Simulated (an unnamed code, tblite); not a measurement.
Forces on Ti(OiPr)Cl3 (C3H7Cl3OTi) at its r2SCAN-D4/def2-SVP geometry. Charge 0, multiplicity 1.

The xTB rows come from tblite.

GFN1-xTB (tblite), largest force 1.34 eV/Å:

```xyz
15
positions Å, forces eV/Å
Ti    0.854    1.786    1.190   -0.456   -0.746   -0.254
O    -0.075    0.363    0.893    0.366    0.411   -0.383
C    -0.631   -0.661    0.064    0.091    0.752    1.105
C     0.414   -1.746   -0.122    0.344   -0.435   -0.259
C    -1.104   -0.033   -1.236   -0.084    0.094   -0.577
H    -1.495   -1.059    0.628    0.004   -0.086   -0.134
H     1.298   -1.335   -0.635   -0.248   -0.107    0.155
H     0.004   -2.567   -0.730    0.124    0.270    0.186
H     0.730   -2.154    0.849   -0.135    0.195   -0.259
H    -1.814    0.784   -1.038    0.217   -0.252    0.017
H    -0.246    0.374   -1.794   -0.229   -0.098    0.170
H    -1.604   -0.787   -1.864    0.165    0.232    0.215
Cl   -0.403    3.521    0.713    0.421   -0.421    0.179
Cl    2.553    1.704   -0.198   -0.431    0.118    0.444
Cl    1.521    1.810    3.281   -0.148    0.074   -0.603
```

GFN2-xTB (tblite), largest force 1.58 eV/Å:

```
Ti -0.757 -1.263 -0.564
O 0.468 0.726 -0.049
C 0.103 0.687 0.974
C 0.333 -0.470 -0.268
C -0.086 0.108 -0.580
H 0.017 -0.043 -0.087
H -0.241 -0.041 0.164
H 0.157 0.307 0.232
H -0.122 0.189 -0.268
H 0.215 -0.210 0.028
H -0.166 -0.071 0.204
H 0.183 0.278 0.249
Cl 0.483 -0.445 0.147
Cl -0.447 0.192 0.473
Cl -0.142 0.057 -0.656
```

r2SCAN-D4/def2-TZVP (unnamed code), largest force 0.31 eV/Å:

```
Ti 0.130 0.174 0.001
O -0.152 -0.233 -0.025
C -0.243 -0.184 0.048
C 0.167 -0.140 -0.026
C -0.047 0.104 -0.187
H 0.218 0.104 -0.138
H -0.236 -0.115 0.115
H 0.093 0.219 0.149
H -0.087 0.108 -0.251
H 0.182 -0.225 -0.049
H -0.220 -0.113 0.138
H 0.133 0.181 0.171
Cl -0.047 0.093 -0.014
Cl 0.077 0.023 -0.033
Cl 0.032 0.004 0.101
```

Wall-clock times with 15 atoms in the input: r2SCAN-D4/def2-TZVP single point in the unnamed code, 17 s on 4 threads, on Arm Neoverse V1. The hosts were shared, so the times are rough. The unnamed code was a development build.
